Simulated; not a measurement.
The same molecule with X = B, Al, Ga, In. PBE0-D4/def2-TZVP geometries, multiplicity 1. Each molecule was computed in one conformer, which needn't be the lowest.

Elements past krypton have def2 core potentials. Scalar relativity is left out up to krypton.

```json
{"X": "B", "molecule": "`COB(O)S`", "mean X–O bond length / Å": "1.359", "mean X–S bond length / Å": "1.826", "HOMO energy (PBE0/def2-TZVPP) / eV": "-7.55", "HOMO energy (PBE/def2-TZVPP) / eV": "-6.28", "HOMO energy (B3LYP/def2-TZVPP) / eV": "-7.29"}
{"X": "Ga", "molecule": "`C[O][Ga]([OH])[SH]`", "mean X–O bond length / Å": "1.774", "mean X–S bond length / Å": "2.185", "HOMO energy (PBE0/def2-TZVPP) / eV": "-7.79", "HOMO energy (PBE/def2-TZVPP) / eV": "-6.39", "HOMO energy (B3LYP/def2-TZVPP) / eV": "-7.53"}
{"X": "In", "molecule": "`C[O][In]([OH])[SH]`", "mean X–O bond length / Å": "1.974", "mean X–S bond length / Å": "2.362", "HOMO energy (PBE0/def2-TZVPP) / eV": "-7.57", "HOMO energy (PBE/def2-TZVPP) / eV": "-6.09", "HOMO energy (B3LYP/def2-TZVPP) / eV": "-7.33"}
```

(1) Give the row for X = Al, `C[O][Al]([OH])[SH]`. (Estimate.)

## Answers

(1) Computed: 
| X | molecule | mean X–O bond length / Å | mean X–S bond length / Å | HOMO energy (PBE0/def2-TZVPP) / eV | HOMO energy (PBE/def2-TZVPP) / eV | HOMO energy (B3LYP/def2-TZVPP) / eV |
| --- | --- | --- | --- | --- | --- | --- |
| Al | `C[O][Al]([OH])[SH]` | 1.679 | 2.183 | -7.71 | -6.41 | -7.44 |

From B to In the mean X–O bond length rises at each step, by 0.615 Å in all; the mean X–S bond length rises at each step, by 0.536 Å in all; the HOMO energy (PBE0/def2-TZVPP) isn't monotonic: highest at B, lowest at Ga; the HOMO energy (PBE/def2-TZVPP) isn't monotonic: highest at In, lowest at Al; the HOMO energy (B3LYP/def2-TZVPP) isn't monotonic: highest at B, lowest at Ga. Bonds lengthen as the atom grows down the group.

B3LYP here is the variant with VWN-RPA as its local correlation; programs differ in this.

Wall times of runs on species here (10 atoms): PBE0-D4/def2-TZVPP single point (4 runs), 2.9 to 6 s each on 2 to 4 threads; PBE0-D4/def2-TZVP relaxation (4 runs), 14 s to 2.2 min each on 2 to 4 threads, plus one NVIDIA H100 GPU for 3 of the runs; PBE0-D4/def2-TZVP vibrational analysis, 2.3 min on 4 threads. They ran on AMD EPYC 7R13 or Arm Neoverse V1. The hosts and some GPUs were shared, and the program was a development build.
